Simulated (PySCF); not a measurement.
## A survey of ¹⁵N NMR shifts

[PySCF: structure optimised with GFN2-xTB; σ from GIAO-PBE0/pcSseg-1; gas phase; one computed conformer; non-relativistic Hamiltonian; fast rotation and ring inversion assumed for equivalent nuclei]

Shieldings were converted by a linear fit to measured shifts: ¹⁵N: δ = -148.07 − 0.921σ (rms 6.3 ppm, 71 shifts vs CH3NO2, solution or neat liquid). A few per cent of atoms miss by over 2 rms, more outside the fitted compound classes.

Q: Give the ¹⁵N shifts of `COc1ccc[n+]([S-])n1`, `CC(=S)c1nc(C)no1`, `N#C[C@@]1(F)O[C@H]1C(F)F`.

A: 
```
                                                compound                             environment  δ (ppm)
[CH3:1][O:2][c:3]1[cH:4][cH:5][cH:6][n+:7]([S-:8])[n:9]1         N9: pyridine-type ring nitrogen    -62.1
[CH3:1][O:2][c:3]1[cH:4][cH:5][cH:6][n+:7]([S-:8])[n:9]1              N7: cationic ring nitrogen    -72.6
[CH3:1][C:2](=[S:3])[c:4]1[n:5][c:6]([CH3:7])[n:8][o:9]1  N8: pyridine-type nitrogen of an azole    -20.5
[CH3:1][C:2](=[S:3])[c:4]1[n:5][c:6]([CH3:7])[n:8][o:9]1  N5: pyridine-type nitrogen of an azole   -131.8
                                N#C[C@@]1(F)O[C@H]1C(F)F                        nitrile nitrogen    -96.3
```

Q: Match the shifts -56.0, -113.7, -333.1 ppm to `C[C@@H](CC#N)[SiH2]Cl`, `C=C/P=P/c1ccncc1`, `CCN[SiH]1O[SiH2]O[SiH2]O1`.

A: -56.0: C=C/P=P/c1ccncc1 (pyridine-type ring nitrogen); -113.7: C[C@@H](CC#N)[SiH2]Cl (nitrile nitrogen); -333.1: CCN[SiH]1O[SiH2]O[SiH2]O1 (nitrogen bonded to C, Si, H).

Time and hardware: 6 timed runs behind this (PBE0/pcSseg-1 NMR shielding; inputs of 11 to 20 atoms) took 20 to 90 s of wall time each (median 38 s), on one thread of various AMD EPYC and Arm Neoverse processors (where recorded). Some hosts were shared with other jobs, which can slow a run.
